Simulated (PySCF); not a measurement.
Intended: C3H7, charge +1, singlet, geometry from GFN2-xTB (a state made from the parent by changing its charge), LC-WPBE/6-31G*, TDA (PySCF).

PySCF was given this input:
```python
from pyscf import gto, scf, dft, tdscf

mol = gto.Mole()
mol.atom = '''
    C     1.246363    0.222519    0.194424
    C     0.033402   -0.280458   -0.355323
    C    -1.275499    0.022128    0.115529
    H     1.912610   -0.616089    0.449339
    H     1.118966    0.890118    1.043523
    H     1.840594    0.702677   -0.598337
    H     0.113522   -0.953190   -1.207634
    H    -1.815623   -0.912341    0.332705
    H    -1.887639    0.406425   -0.714972
    H    -1.308018    0.697266    0.967597
'''
mol.basis = 'sto-3g'
mol.charge = 1
mol.spin = 0
mol.verbose = 4
mol.build()

mf = dft.RKS(mol)
mf.xc = 'lc_wpbe'
mf.kernel()
td = mf.TDA()
td.nstates = 5
td.kernel()
td.analyze()
```

It wrote (shortened):

```
PySCF version 2.14.0

[INPUT] verbose = 4
[INPUT] num. atoms = 10
[INPUT] num. electrons = 24
[INPUT] charge = 1
[INPUT] spin (= nelec alpha-beta = 2S) = 0
[INPUT] symmetry False subgroup None
[INPUT] Mole.unit = angstrom
[INPUT] Symbol           X                Y                Z      unit          X                Y                Z       unit  Magmom
[...]
nuclear repulsion = 77.2457206237828
number of shells = 16
number of NR pGTOs = 66
number of NR cGTOs = 22
basis = sto-3g
ecp = {}

******** <class 'pyscf.dft.rks.RKS'> ********
method = RKS
initial guess = minao
damping factor = 0
level_shift factor = 0
DIIS = <class 'pyscf.scf.diis.CDIIS'>
diis_start_cycle = 1
diis_space = 8
diis_damp = 0
SCF conv_tol = 1e-09
SCF conv_tol_grad = None
SCF max_cycles = 50
direct_scf = True
direct_scf_tol = 1e-13
XC library pyscf.dft.libxc version 7.1.2
    S. Lehtola, C. Steigemann, M. J. T. Oliveira, and M. A. L. Marques,  SoftwareX 7, 1–5 (2018)
XC functionals = lc_wpbe
    O. A. Vydrov and G. E. Scuseria,  J. Chem. Phys. 125, 234109 (2006)
radial grids:
    Treutler-Ahlrichs [JCP 102, 346 (1995); DOI:10.1063/1.469408] (M4) radial grids

becke partition: Becke, JCP 88, 2547 (1988); DOI:10.1063/1.454033
pruning grids: <function nwchem_prune>
grids dens level: 3
symmetrized grids: False
atomic radii adjust function: <function treutler_atomic_radii_adjust>
small_rho_cutoff = 0
Set gradient conv threshold to 3.16228e-05
Initial guess from minao.
tot grids = 111016
init E= -117.32316665004
[...]
cycle= 1 E= -116.708419132132  delta_E= 0.615  |g|= 0.314  |ddm|= 3.53
[...]
cycle= 2 E= -116.735908405576  delta_E= -0.0275  |g|= 0.144  |ddm|= 0.602
[...]
cycle= 3 E= -116.742772179352  delta_E= -0.00686  |g|= 0.018  |ddm|= 0.198
[...]
cycle= 4 E= -116.74288232552  delta_E= -0.00011  |g|= 0.00482  |ddm|= 0.0314
[...]
cycle= 5 E= -116.742892012574  delta_E= -9.69e-06  |g|= 0.000773  |ddm|= 0.00754
[...]
cycle= 6 E= -116.74289244878  delta_E= -4.36e-07  |g|= 0.000189  |ddm|= 0.00169
[...]
cycle= 7 E= -116.742892476075  delta_E= -2.73e-08  |g|= 7.28e-06  |ddm|= 0.000548
[...]
cycle= 8 E= -116.742892476104  delta_E= -2.83e-11  |g|= 5.87e-07  |ddm|= 1.84e-05
[...]
Extra cycle  E= -116.742892476104  delta_E= 2.84e-14  |g|= 1.42e-07  |ddm|= 1.15e-06
converged SCF energy = -116.742892476104

******** <class 'pyscf.tdscf.rks.TDA'> for <class 'pyscf.dft.rks.RKS'> ********
nstates = 5 singlet
deg_eia_thresh = 1.000e-03
wfnsym = None
conv_tol = 1e-05
eigh lindep = 1e-12
eigh level_shift = 0
eigh max_cycle = 100

Excitation energies (eV)
[5.89732304 6.52179121 7.86792063 7.97185906 9.80844048]

** Singlet excitation energies and oscillator strengths **
Excited State   1:      5.89732 eV    210.24 nm  f=0.0029
       7 -> 13       -0.10050
      12 -> 13       -0.69752
Excited State   2:      6.52179 eV    190.11 nm  f=0.0000
       9 -> 13       -0.13804
      11 -> 13        0.68836
Excited State   3:      7.86792 eV    157.58 nm  f=0.0000
       9 -> 13       -0.68767
      11 -> 13       -0.14587
Excited State   4:      7.97186 eV    155.53 nm  f=0.6115
      10 -> 13        0.70144
Excited State   5:      9.80844 eV    126.41 nm  f=0.0298
       6 -> 13       -0.19674
       7 -> 13       -0.66794
      12 -> 13        0.11037

** Transition electric dipole moments (AU) **
state          X           Y           Z        Dip. S.      Osc.
  1         0.0061     -0.1115      0.0885      0.0203      0.0029
  2        -0.0000     -0.0000     -0.0000      0.0000      0.0000
  3        -0.0000     -0.0000     -0.0000      0.0000      0.0000
  4         1.7630      0.1401      0.0552      3.1310      0.6115
  5        -0.0150      0.2756     -0.2190      0.1241      0.0298

** Transition velocity dipole moments (imaginary part, AU) **
state          X           Y           Z        Dip. S.      Osc.
  1         0.0005     -0.0085      0.0068      0.0001      0.0004
  2        -0.0000     -0.0000     -0.0000      0.0000      0.0000
  3        -0.0000     -0.0000     -0.0000      0.0000      0.0000
  4         0.2114      0.0168      0.0066      0.0450      0.1024
  5        -0.0028      0.0504     -0.0400      0.0042      0.0077

** Transition magnetic dipole moments (imaginary part, AU) **
state          X           Y           Z
  1         1.0536      0.0837      0.0330
  2        -0.0790      0.6630      0.8399
  3        -0.0684      0.5744      0.7277
  4        -0.0063      0.1153     -0.0915
  5         0.5473      0.0435      0.0171
```

**Question.** Why isn't this the intended calculation, and what should change?

**Answer.** A minimal basis was used for excited states. The run ends without an error and gives excitation energies of 5.90, 6.52, 7.87, 7.97, 9.81 eV, where the correct input gives 5.60, 6.21, 7.52, 7.53, 9.28 eV. Mend: 6-31G*.
```diff
 '''
-mol.basis = 'sto-3g'
+mol.basis = '6-31g*'
 mol.charge = 1
```
